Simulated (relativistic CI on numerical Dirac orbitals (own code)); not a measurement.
# Level scheme of No XCV

Method of calculation: Dirac-Coulomb-Breit CI, orbitals from a KLI potential per configuration, QED by a radiative potential, unscaled Slater integrals (own radial code, finite nucleus).

Configurations in the expansion (outside the closed core 1s2): 2s2 2p4, 2s 2p5, 2p6, 2s2 2p3 3s, 2s2 2p3 3p, 2s2 2p3 3d, 2p5 3s, 2p5 3p, 2p5 3d, 2s 2p4 3s, 2s 2p4 3p, 2s2 2p3 4s, 2s 2p4 3d, 2s2 2p3 4p, 2s2 2p3 4d, 2s2 2p3 4f, 2s2 2p2 3s2, 2s2 2p2 3s 3p, 2s2 2p3 5s, 2s2 2p2 3s 3d, 2s2 2p3 5p, 2s2 2p2 3p2, 2s2 2p3 5d, 2s2 2p3 5f, 2s2 2p3 5g, 2s2 2p2 3p 3d, 2s 2p4 4s, 2s 2p3 3s2, 2s2 2p2 3d2, 2s 2p4 4p, 2s 2p4 4d, 2s 2p4 4f, 2s 2p3 3s 3p, 2s 2p3 3s 3d, 2s 2p3 3p2, 2s 2p3 3p 3d. Levels of other configurations are missing.

```csv
No.,Configuration,Term,J,E (Ry),%,jj configuration (%)
41,2s 2p4(1S)<2S> 3s,3S,1,1726.72,66,2s 2p3/2^2 3s (100)
42,2s 2p4(3P)<2P> 3s,1P,1,1727.71,36,2s 2p3/2^2 3s (100)
43,2s 2p4(3P)<2P> 3s,3P,2,1728.91,59,2s 2p3/2^2 3s (100)
44,2s 2p4(3P)<4P> 3p,3D°,3,1729.40,41,2s 2p3/2^2 3p1/2 (100)
45,2s 2p4(3P)<4P> 3p,5P°,2,1729.70,28,2s 2p3/2^2 3p1/2 (100)
46,2s 2p4(1S)<2S> 3s,1S,0,1731.82,66,2s 2p3/2^2 3s (99)
47,2s 2p4(1S)<2S> 3p,3P°,1,1741.83,35,2s 2p3/2^2 3p1/2 (82)
48,2s 2p4(3P)<2P> 3p,3D°,2,1742.30,27,2s 2p3/2^2 3p1/2 (88)
49,2s 2p4(1S)<2S> 3p,3P°,1,1742.31,41,2s 2p3/2^2 3p1/2 (98)
50,2s 2p4(1S)<2S> 3p,3P°,0,1742.55,77,2s 2p3/2^2 3p1/2 (100)
51,2p3(2P°) 4s,3P°,2,1744.04,43,2p3/2 4s (88)
52,2p3(2P°) 4s,1P°,1,1744.73,27,2p3/2 4s (81)
53,2p3(2P°) 4p,3D,2,1750.02,26,2p3/2 4p1/2 (100)
54,2p3(2P°) 4p,3P,1,1750.10,33,2p3/2 4p1/2 (100)
55,2p3(2P°) 4p,3D,3,1808.32,51,2p3/2 4p3/2 (100)
56,2p3(4S°) 4p,3P,1,1808.41,34,2p3/2 4p3/2 (100)
57,2p3(2P°) 4p,3P,2,1809.52,46,2p3/2 4p3/2 (100)
58,2p3(2D°) 4p,3P,0,1810.76,67,2p3/2 4p3/2 (100)
59,2p3(2P°) 4d,3D°,2,1813.22,33,2p3/2 4d3/2 (100)
60,2p3(2P°) 4d,3F°,3,1813.47,27,2p3/2 4d3/2 (100)
61,2p3(2P°) 4d,3D°,1,1813.69,37,2p3/2 4d3/2 (100)
62,2p3(2P°) 4d,3P°,0,1814.04,66,2p3/2 4d3/2 (100)
63,2p3(2P°) 4d,3F°,4,1826.18,52,2p3/2 4d5/2 (100)
64,2p3(4S°) 3p,5P,3,1826.50,55,2p1/2 2p3/2^2 3p3/2 (100)
65,2p3(4S°) 4d,3D°,2,1826.60,33,2p3/2 4d5/2 (100)
66,2p3(4S°) 3p,3P,0,1826.63,100,2p1/2 2p3/2^2 3p3/2 (100)
67,2p3(4S°) 3p,3P,2,1826.77,40,2p1/2 2p3/2^2 3p3/2 (100)
68,2p3(2P°) 4d,3D°,3,1827.07,49,2p3/2 4d5/2 (99)
69,2p3(2D°) 3p,3F,4,1827.65,99,2p1/2 2p3/2^2 3p3/2 (99)
70,2p3(2D°) 3p,1P,1,1827.65,55,2p1/2 2p3/2^2 3p3/2 (100)
71,2p3(2P°) 4d,1P°,1,1827.79,31,2p3/2 4d5/2 (100)
72,2p3(2D°) 3p,3D,3,1827.80,70,2p1/2 2p3/2^2 3p3/2 (98)
73,2p3(2P°) 4f,3F,3,1828.64,33,2p3/2 4f5/2 (98)
74,2p3(2P°) 4f,3F,2,1828.87,44,2p3/2 4f5/2 (100)
75,2p3(2P°) 4f,3G,4,1828.87,27,2p3/2 4f5/2 (99)
76,2p3(2P°) 4f,3D,1,1829.27,60,2p3/2 4f5/2 (100)
77,2p3(2D°) 3p,3P,1,1832.92,79,2p1/2 2p3/2^2 3p3/2 (100)
78,2p3(2D°) 3p,1D,2,1833.54,51,2p1/2 2p3/2^2 3p3/2 (98)
79,2p3(2P°) 4f,3F,4,1834.66,50,2p3/2 4f7/2 (100)
80,2p3(2P°) 4f,3G,5,1834.73,53,2p3/2 4f7/2 (100)
81,2p3(4S°) 4f,3F,3,1834.74,33,2p3/2 4f7/2 (100)
82,2p3(2P°) 4f,1D,2,1835.18,29,2p3/2 4f7/2 (96)
83,2p3(2P°) 3p,3D,2,1836.52,42,2p1/2 2p3/2^2 3p3/2 (98)
84,2p3(2P°) 3p,3P,1,1836.54,53,2p1/2 2p3/2^2 3p3/2 (100)
85,2p3(2D°) 3d,3F°,2,1840.66,41,2p1/2 2p3/2^2 3d3/2 (100)
```

Energies count from the lowest computed level; ° marks odd parity. Percentages are summed over parent terms; the parents shown are those of the largest component, closed shells are left out there, and <> holds an intermediate term. Filled j subshells are mostly left out of the jj labels.

The mean weight of the leading LS term, summed over parents, in these 45 levels is 48 %, and that of the leading jj configuration (from the same eigenvectors) 98 %, so jj coupling describes them better and the LS labels are nominal.

At this charge energies of transitions that change n are usually good to better than 1 %, and those within a shell (Δn = 0) to a few per cent.

LS names give the leading component of a level, which can be under half, so a name can repeat, a term be missing and a line seem to break the LS rules.

The run behind this needed 7.4 s of wall time on one thread (processor not recorded).
